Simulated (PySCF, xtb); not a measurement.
Ga(OH)3(NH3) (GaH₆NO₃), SMILES N.[OH][Ga]([OH])[OH] (of its parts, which are bonded in the computed structure), neutral, multiplicity 1. Other conformers were not sampled.

Harmonic wavenumbers (cm⁻¹) from GFN2-xTB (xtb) at its own minimum, in rising order: 98, 99, 106, 163, 163, 190, 229, 263, 267, 338, 432, 433, 489, 546, 547, 604, 634, 636, 1176, 1478, 1478, 3383, 3407, 3408, 3673, 3676, 3676.

**Question.** What does r2SCAN-D4/def2-SVP run with PySCF 2.14.0 give at its own minimum? (The exact figures need the calculation; the answer reports its results.)

**Answer.** 54, 54, 153, 153, 155, 201, 215, 215, 252, 398, 604, 604, 632, 693, 693, 783, 798, 798, 1137, 1617, 1617, 3462, 3609, 3609, 3867, 3867, 3867. Paired by order, the mean absolute difference is 110 cm⁻¹ and the zero-point energies are 45.2 and 48.8 kcal/mol.
